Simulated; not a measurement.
PBE against PBE0 for C3H6Si3, multiplicity 1. Each level is taken at its own relaxed geometries (where no basis is named, def2-TZVP; DFT functionals carry a dispersion term only where D3 is named).

The structure compared is the lowest at PBE0 among those that both levels reach and that pass the checks made (modes over 15 cm⁻¹, clear bonding, no singlet with degenerate open orbitals and, where defined, T1 under 0.022 for singlets or 0.03 for open shells and <S²> within 0.1 of the pure value). Its geometry at PBE0:

```xyz
12

Si    -2.1750     0.7662    -0.2721
Si     1.6313    -1.0008     1.4599
C     -0.3583     0.4448    -0.0344
Si     1.9699    -0.9222    -1.0302
C      0.2083    -0.8013     0.0035
C      2.9238    -0.4382     0.3841
H     -2.4056     1.5893    -1.4912
H     -2.7301     1.5157     0.8885
H     -2.8810    -0.5345    -0.4087
H      0.3041     1.3033     0.0830
H     -0.4690    -1.6487    -0.1155
H      3.9816    -0.2734     0.5331
```
Charge 0, spin multiplicity 1.

| quantity | PBE | PBE0 | PBE − PBE0 |
|---|---|---|---|
| [C]1=C[Si@@H]2[SiH][C@@H]2[SiH2]1 (C1) above the structure shown (bonds: 1 C–C, 3 C–H, 5 C–Si, 3 H–Si, 1 Si–Si) (Cs) (kcal/mol) | 12.8 | 13.5 | -0.6 |
| [SiH2]=[Si]1CC#C[SiH2]1 (C1) above the structure shown (bonds: 1 C–C, 3 C–H, 5 C–Si, 3 H–Si, 1 Si–Si) (Cs) (kcal/mol) | 22.0 | 20.6 | +1.4 |
| [SiH2]=[Si]([SiH3])C1=C=C1 (Cs) above the structure shown (bonds: 1 C–C, 3 C–H, 5 C–Si, 3 H–Si, 1 Si–Si) (Cs) (kcal/mol) | 61.3 | 58.0 | +3.3 |
| mean C–C bond (Å) | 1.387 | 1.369 | +0.017 |
| mean C–H bond (Å) | 1.095 | 1.088 | +0.008 |
| shortest C–Si bond (Å) | 1.789 | 1.773 | +0.016 |
| longest C–Si bond (Å) | 2.045 | 2.046 | -0.001 |
| mean Si–H bond (Å) | 1.498 | 1.488 | +0.010 |
| mean Si–Si bond (Å) | 2.525 | 2.514 | +0.011 |
| highest mode (cm⁻¹) | 3162 | 3251 | -89 |
| harmonic zero-point energy (kcal/mol) | 44.79 | 46.33 | -1.54 |

Energy differences are electronic, without zero-point terms. The ab initio and DFT runs are restricted. Only some starts were tried; other isomers or loose complexes may lie lower. Modes are matched by rank, not by symmetry. 

PBE0 is itself an approximate functional, so these are differences between two approximations. Differences are taken before rounding.
The multiplicity was held at 1; other spin states were not compared, and one may lie lower.
Bonds are judged by distance (1.2 times the sum of covalent radii, 1.32 for bridging hydrogen, 1.5 where pieces are held stiffly; atoms across a flat four-ring of two O, N, S or halogen bridges, and doubly bridged s-block atoms, are not joined).
